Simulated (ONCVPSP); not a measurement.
## PBE ONCV dataset for cobalt, scalar-relativistic all-electron reference.

cobalt, optimised norm-conserving Vanderbilt (ONCV), made with ONCVPSP 4.0.1 (PBE, scalar-relativistic). Core [Ne], reference 3s2 3p6 3d7 4s1.5 4p0.5. Waves: 3s+4s: rc 1.40 bohr, ncon 3, nbas 8, qcut 6.8 1/bohr, 2 projectors; 3p+4p: rc 1.60 bohr, ncon 5, nbas 9, qcut 8.2 1/bohr, 2 projectors; 3d: rc 1.65 bohr, ncon 4, nbas 9, qcut 9.6 1/bohr, 3 projectors, debl 3.8 Ha. Local part: polynomial inside 1.35 bohr (lpopt 3, dvloc0 0 Ha). Core correction: Teter function, fcfact 2.5, rcfact 1.15.

All-electron outer shells of the reference configuration (PBE, scalar-relativistic, ld1.x):

```
shell  level (eV)  outermost node (bohr)  outermost maximum (bohr)
   2s     -899.93                   0.08                      0.21
   2p     -770.87                      –                      0.17
   3s     -103.38                   0.31                      0.66
   3p      -66.62                   0.28                      0.68
   3d       -9.16                      –                      0.66
   4s       -6.09                   0.96                      2.29
   4p       -1.73                   1.05                      3.17
```

**Question.** Does the generator finish with these settings?

**Answer.** Yes, a potential is produced and its reference levels are reproduced.

**Question.** Estimate the cutoffs (Ha) at which the residual kinetic energy of the hardest occupied pseudo-wave falls to 1 and 0.1 mHa per electron.

**Answer.** 37 Ha and 41 Ha.

**Question.** What does a ghost test show?

**Answer.** No bound ghost flagged; no localised positive-energy state flagged.

**Question.** Which valence shell sets the plane-wave cutoff?

**Answer.** 3d: 37 Ha for 1 mHa per electron, against 28 Ha for 3p.

Its largest configuration-test error is +3.2 meV (3s2 3p6 3d7 4s0 4p0). 1 of 4 tests not solved or not reliable.

Cost: the ONCVPSP run behind this took 4 s of wall time on one thread (processor not recorded).
